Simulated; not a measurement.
The numbers below are computed, except where a source is named.
Coulomb parameter of the 5f shell of the plutonium ion Pu+ in the model configuration [Rn] 5f5 6d1 7s1, as a second difference U = [E(n + 0.25) + E(n - 0.25) - 2 E(n)] / (0.25)^2 with all orbitals relaxed. "Bare": the charge of the atom changes with n. "Screened": the 6d shell takes up the change at fixed total charge, which measures U(5f,5f) + U(6d,6d) - 2 U(5f,6d). Code: a radial shooting solver on a logarithmic mesh with Libxc functionals. Model: scalar-relativistic Kohn-Sham, r2SCAN, spin-unpolarised, spherical densities, finite nucleus; meta-GGA in the generalised Kohn-Sham scheme; Fermi nuclear charge, rms radius 5.8948 fm.

case,configuration,E - E(n) (eV)
start,[Rn] 5f5 6d1 7s1,0.000
bare +0.25,[Rn] 5f5.25 6d1 7s1,-2.469
bare -0.25,[Rn] 5f4.75 6d1 7s1,3.188
screened +0.25,[Rn] 5f5.25 6d0.75 7s1,-0.813
screened -0.25,[Rn] 5f4.75 6d1.25 7s1,0.958

U(bare) = 11.494 eV, U(screened by 6d) = 2.332 eV, against the Slater integral F0(5f,5f) = 18.772 eV with frozen orbitals.

Timing: 5 timed runs behind this took 0.24 to 0.25 s of wall time each (median 0.25 s), on one thread (processor not recorded).
